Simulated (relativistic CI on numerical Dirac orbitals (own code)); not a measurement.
## Electric-dipole transitions in Mc⁵⁴⁺

These numbers are calculated, not measured: Dirac-Coulomb-Breit CI, separate exchange-only KLI orbitals for each configuration, model QED (radiative potential, 1s self-energy scaled to tabulated hydrogen-like ionisation energies up to Z = 110 and extrapolated), unscaled Slater integrals (own radial code, finite nucleus).

Configurations in the expansion (outside the closed core [Kr]): 4d¹⁰4f¹⁴5s, 4d¹⁰4f¹⁴5p, 4d¹⁰4f¹⁴5d, 4d¹⁰4f¹³5s², 4d¹⁰4f¹⁴5f, 4d¹⁰4f¹⁴5g, 4d¹⁰4f¹²5s5p², 4d¹⁰4f¹³5s5p, 4d¹⁰4f¹³5p², 4d¹⁰4f¹²5s²5p, 4d¹⁰4f¹²5s5d², 4d⁹4f¹⁴5s², 4d¹⁰4f¹³5p5d, 4d¹⁰4f¹⁴6s, 4d¹⁰4f¹³5s5d, 4d¹⁰4f¹²5s²5d. Levels of other configurations are missing.

| λ vac (nm) | Lower | Upper | A (s⁻¹) | E lower (eV) | E upper (eV) |
| --- | --- | --- | --- | --- | --- |
| 1.8704 | 4d¹⁰4f¹³5s² ²F°5/2 [5] | 4d⁹4f¹⁴5s² ²D3/2 [113] | 1.15e+13 | 467.19 | 1130.07 |
| 2.2108 | 4d¹⁰4f¹³5s² ²F°7/2 [3] | 4d⁹4f¹⁴5s² ²D5/2 [42] | 8.10e+12 | 423.44 | 984.25 |
| 2.3426 | 4d¹⁰4f¹³5s5p ⁴D7/2 [6] | 4d¹⁰4f¹³5s5d ⁴F°7/2 [76] | 5.46e+12 | 530.82 | 1060.09 |
| 2.3508 | 4d¹⁰4f¹³5s5p ⁴D7/2 [6] | 4d¹⁰4f¹³5s5d ²H°9/2 [74] | 4.41e+12 | 530.82 | 1058.23 |
| 2.3551 | 4d¹⁰4f¹³5s5p ²G7/2 [11] | 4d¹⁰4f¹³5s5d ²G°7/2 [99] | 4.53e+12 | 583.34 | 1109.80 |
| 2.3575 | 4d¹⁰4f¹³5s5p ⁴G5/2 [10] | 4d¹⁰4f¹³5s5d ⁴H°7/2 [92] | 6.09e+12 | 574.84 | 1100.74 |
| 2.3579 | 4d¹⁰4f¹³5s5p ²G7/2 [8] | 4d¹⁰4f¹³5s5d ²G°7/2 [83] | 5.49e+12 | 539.56 | 1065.39 |
| 2.3582 | 4d¹⁰4f¹³5s5p ²D5/2 [12] | 4d¹⁰4f¹³5s5d ²G°7/2 [99] | 4.67e+12 | 584.03 | 1109.80 |
| 2.3592 | 4d¹⁰4f¹³5s5p ²D5/2 [9] | 4d¹⁰4f¹³5s5d ²G°7/2 [83] | 3.37e+12 | 539.87 | 1065.39 |
| 2.3598 | 4d¹⁰4f¹³5s5p ²G9/2 [7] | 4d¹⁰4f¹³5s5d ²G°9/2 [81] | 4.27e+12 | 539.33 | 1064.73 |
| 2.3609 | 4d¹⁰4f¹³5s5p ²G7/2 [8] | 4d¹⁰4f¹³5s5d ²G°9/2 [81] | 4.80e+12 | 539.56 | 1064.73 |
| 2.3633 | 4d¹⁰4f¹³5s5p ⁴D7/2 [6] | 4d¹⁰4f¹³5s5d ⁴P°5/2 [73] | 5.56e+12 | 530.82 | 1055.45 |
| 2.3647 | 4d¹⁰4f¹³5s5p ²D5/2 [9] | 4d¹⁰4f¹³5s5d ²F°5/2 [80] | 6.92e+12 | 539.87 | 1064.18 |
| 2.3650 | 4d¹⁰4f¹³5p² ²F°7/2 [15] | 4d¹⁰4f¹³5p5d ²F7/2 [150] | 1.10e+13 | 666.24 | 1190.49 |
| 2.3655 | 4d¹⁰4f¹³5p² ²F°5/2 [17] | 4d¹⁰4f¹³5p5d ²F5/2 [159] | 1.05e+13 | 710.78 | 1234.92 |
| 2.3734 | 4d¹⁰4f¹³5s5p ²G7/2 [11] | 4d¹⁰4f¹³5s5d ²H°9/2 [95] | 9.32e+12 | 583.34 | 1105.74 |
| 2.3751 | 4d¹⁰4f¹³5s5p ²G9/2 [7] | 4d¹⁰4f¹³5s5d ²H°11/2 [78] | 9.34e+12 | 539.33 | 1061.35 |
| 2.3770 | 4d¹⁰4f¹³5p² ²F°7/2 [15] | 4d¹⁰4f¹³5p5d ²G9/2 [149] | 1.06e+13 | 666.24 | 1187.83 |
| 2.3780 | 4d¹⁰4f¹³5p² ²F°5/2 [17] | 4d¹⁰4f¹³5p5d ²G7/2 [158] | 1.07e+13 | 710.78 | 1232.16 |
| 2.3791 | 4d¹⁰4f¹³5s5p ²D5/2 [9] | 4d¹⁰4f¹³5s5d ²P°3/2 [77] | 9.41e+12 | 539.87 | 1061.00 |
| 2.3804 | 4d¹⁰4f¹³5p² ²F°7/2 [15] | 4d¹⁰4f¹³5p5d ²D5/2 [148] | 1.05e+13 | 666.24 | 1187.09 |
| 2.3905 | 4d¹⁰4f¹³5s5p ²G7/2 [8] | 4d¹⁰4f¹³5s5d ²H°9/2 [74] | 2.50e+12 | 539.56 | 1058.23 |
| 2.3989 | 4d¹⁰4f¹⁴5p ²P°1/2 [2] | 4d¹⁰4f¹⁴5d ²D3/2 [14] | 7.71e+12 | 120.78 | 637.62 |
| 2.6378 | 4d¹⁰4f¹³5s5p ⁴G11/2 [18] | 4d¹⁰4f¹³5p² ⁴G°11/2 [197] | 4.25e+12 | 869.51 | 1339.53 |
| 2.6404 | 4d¹⁰4f¹³5s5p ⁴D7/2 [6] | 4d¹⁰4f¹³5p² ²G°7/2 [49] | 2.62e+12 | 530.82 | 1000.39 |
| 2.6487 | 4d¹⁰4f¹³5s5p ⁴G5/2 [10] | 4d¹⁰4f¹³5p² ⁴G°7/2 [67] | 3.03e+12 | 574.84 | 1042.94 |
| 2.6615 | 4d¹⁰4f¹³5s5p ⁴D7/2 [6] | 4d¹⁰4f¹³5p² ⁴F°9/2 [44] | 3.84e+12 | 530.82 | 996.65 |
| 2.6655 | 4d¹⁰4f¹³5s² ²F°7/2 [3] | 4d¹⁰4f¹³5s5p ²F7/2 [25] | 7.32e+12 | 423.44 | 888.59 |
| 2.6674 | 4d¹⁰4f¹³5s² ²F°5/2 [5] | 4d¹⁰4f¹³5s5p ²F5/2 [35] | 7.23e+12 | 467.19 | 932.00 |
| 2.6731 | 4d¹⁰4f¹³5s5p ²G9/2 [7] | 4d¹⁰4f¹³5p² ²G°9/2 [51] | 2.26e+12 | 539.33 | 1003.15 |
| 2.6797 | 4d¹⁰4f¹³5s² ²F°5/2 [5] | 4d¹⁰4f¹³5s5p ²G7/2 [34] | 7.18e+12 | 467.19 | 929.87 |
| 2.6820 | 4d¹⁰4f¹³5s² ²F°7/2 [3] | 4d¹⁰4f¹³5s5p ²G9/2 [24] | 7.25e+12 | 423.44 | 885.73 |
| 2.6917 | 4d¹⁰4f¹³5s² ²F°5/2 [5] | 4d¹⁰4f¹³5s5p ²D3/2 [32] | 6.40e+12 | 467.19 | 927.81 |
| 2.6933 | 4d¹⁰4f¹³5s² ²F°7/2 [3] | 4d¹⁰4f¹³5s5p ²D5/2 [23] | 5.71e+12 | 423.44 | 883.79 |
| 2.6986 | 4d¹⁰4f¹³5s5p ²G9/2 [7] | 4d¹⁰4f¹³5p² ²H°11/2 [46] | 3.71e+12 | 539.33 | 998.77 |
| 2.6989 | 4d¹⁰4f¹³5s5p ²G7/2 [11] | 4d¹⁰4f¹³5p² ²H°9/2 [66] | 3.71e+12 | 583.34 | 1042.73 |
| 2.7144 | 4d¹⁰4f¹⁴5s ²S1/2 [1] | 4d¹⁰4f¹⁴5p ²P°3/2 [4] | 5.27e+12 | 0.00 | 456.76 |
| 2.7321 | 4d¹⁰4f¹³5s5p ²G9/2 [24] | 4d¹⁰4f¹³5p² ⁴G°11/2 [197] | 5.94e+12 | 885.73 | 1339.53 |
| 4.5213 | 4d¹⁰4f¹⁴5d ²D3/2 [14] | 4d¹⁰4f¹⁴5f ²F°5/2 [27] | 1.81e+12 | 637.62 | 911.84 |
| 5.1048 | 4d¹⁰4f¹³5s5p ⁴F9/2 [22] | 4d¹⁰4f¹³5s5d ⁴G°11/2 [104] | 1.03e+12 | 873.87 | 1116.74 |
| 5.1114 | 4d¹⁰4f¹³5s5p ⁴G11/2 [18] | 4d¹⁰4f¹³5s5d ⁴H°13/2 [100] | 1.24e+12 | 869.51 | 1112.07 |
| 5.1114 | 4d¹⁰4f¹³5s5p ²G9/2 [29] | 4d¹⁰4f¹³5s5d ²H°11/2 [130] | 1.23e+12 | 915.40 | 1157.97 |
| 5.2402 | 4d¹⁰4f¹⁴5p ²P°3/2 [4] | 4d¹⁰4f¹⁴5d ²D5/2 [16] | 1.19e+12 | 456.76 | 693.37 |
| 5.2729 | 4d¹⁰4f¹³5s5p ²G9/2 [24] | 4d¹⁰4f¹³5s5d ²H°11/2 [108] | 1.04e+12 | 885.73 | 1120.86 |
| 5.2883 | 4d¹⁰4f¹⁴5d ²D5/2 [16] | 4d¹⁰4f¹⁴5f ²F°7/2 [33] | 1.25e+12 | 693.37 | 927.82 |

Terms are leading LS components. Brackets give the number of a level in order of energy, since labels repeat. The list gives strong lines, with weight on those to low levels, without lines whose two gauges differ by over a factor of 2.5, among the lowest 200 of 1620 levels, so that lines to higher ones, which can be the strongest, are missing. Levels whose partners in the same complex of configurations lie outside the list can be far off, and so can their lines. Rates are taken at the computed energies, electric ones in the length gauge.

At this charge energies of transitions that change n are usually good to better than 1 %, and those within a shell (Δn = 0) to a few per cent.

LS names give the leading component of a level, which can be under half, so a name can repeat, a term be missing and a line seem to break the LS rules.

Run time: the calculation behind this took 3 s of wall time on one thread (processor not recorded).
